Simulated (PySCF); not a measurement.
In2(mu-Cl)2(Me)4 (C4H12Cl2In2), SMILES [CH3][In]([CH3])[Cl].[CH3][In]([CH3])[Cl] (of the two monomers; the molecule is their bridged dimer), neutral, multiplicity 1.

Geometry optimised at B3LYP-D3(BJ)/def2-SVP. The isomer is the one that the SMILES or the coordinates give; other isomers of the formula were not compared. The def2 effective core potentials stand for the cores of In; spin–orbit coupling is left out.

Computed with C-PCM-ωB97X/def2-SVP (PySCF).

The values are the electrostatic part of the solvation free energy, E(continuum) − E(gas) at the gas-phase geometry, in a cavity of scaled van der Waals radii (PySCF's table); cavitation and dispersion terms are not included. A continuum can't describe solvent molecules that bind to the metal. In vacuum the orbital gap is 11.27 eV. The dipole moment in vacuum is 0.60 D.

Computed values in water (ε = 78.36), chloroform (ε = 4.71), N,N-dimethylformamide (ε = 37.22):
```csv
solvent,ε,ΔG(elec) (kcal/mol),dipole (D),gap (eV)
water,78.36,-5.8,0.88,11.37
chloroform,4.71,-4.5,0.80,11.35
"N,N-dimethylformamide",37.22,-5.7,0.87,11.37
```
